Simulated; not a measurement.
Consider the redistribution: `F[SiH](F)[SiH](Cl)Cl` + `F[BH][GeH2][F]` → `F[Si](F)(F)[SiH](Cl)Cl` + `[BH2][GeH2][F]`.

Computed with an electronic-structure code on PBE0-D4/def2-TZVP structures; ΔE is electronic, products minus reactants. CBS: MP2 limit from def2 TZ/QZ plus the TZ coupled-cluster correction, frozen cores. Functionals use def2-TZVPP. B3LYP here is the variant with VWN-RPA as its local correlation; programs differ in this. For Ge outer-core shells are correlated without core-valence functions, which leaves a few kJ/mol of doubt a bond. Scalar relativity is left out up to krypton. One conformer a species, not always the lowest.

(1) Is it downhill or uphill in electronic energy at CCSD(T)/CBS, and by how much? (Estimate.)

(2) What do these levels give: PBE-D4, B97M-V, PBE0-D4, ωB97M-V, B3LYP, BHLYP, LC-ωPBE, HF/def2-TZVPP, MP2/def2-TZVPP, SCS-MP2/def2-TZVPP, HF/def2-QZVPP, CCSD/CBS(def2)? (Best estimate.)

(3) What do rigid-rotor, harmonic-oscillator terms from PBE0-D4/def2-TZVP frequencies (298.15 K, 1 bar) make of the CCSD(T)/CBS value? (Estimate.)

Largest T1 diagnostic among the species: 0.013.

Answers

(1) The program gave: Downhill: ΔE = -24.1 kJ/mol.

(2) Computed: PBE-D4 -7.1, B97M-V -21.4, PBE0-D4 -14.1, ωB97M-V -18.2, B3LYP -12.8, BHLYP -20.4, LC-ωPBE -15.6, HF/def2-TZVPP -26.9, MP2/def2-TZVPP -22.8, SCS-MP2/def2-TZVPP -22.2, HF/def2-QZVPP -28.8, CCSD/CBS(def2) -26.1 kJ/mol.

(3) The program gave: ΔZPE = -1.5 kJ/mol, ΔH = -25.1 kJ/mol, ΔS = -8 J/(mol·K), ΔG = -22.8 kJ/mol. Modes under 50 cm⁻¹ make the entropy rough.

In def2-TZVPP, CCSD(T) changes the Hartree–Fock value by +5.8 kJ/mol (the triples alone add +2.1 kJ/mol) and MP2 by +4.1 kJ/mol. At CCSD(T), def2-SVP lies +34.6 kJ/mol from the extrapolated value and def2-TZVPP +3.0 kJ/mol. Leaving LDA and LC-ωPBE aside and taking each functional with its dispersion term where it has one, the values, not all of them listed here, spread over 15.7 kJ/mol, from BHLYP-D4 to PBE-D4.

Wall-clock times of runs on species here (7 to 8 atoms): PBE-D4/def2-TZVPP single point (4 runs), 1.8 to 8.5 s each on 2 to 4 threads, plus one NVIDIA H100 GPU for one of the runs; PBE0-D4/def2-TZVP vibrational analysis (4 runs), 64 s to 1.7 min each on 2 to 4 threads, plus one NVIDIA H100 GPU for one of the runs. They ran on various AMD EPYC, Arm Neoverse and Intel Xeon processors. The hosts and some GPUs were shared, and the program was a development build.
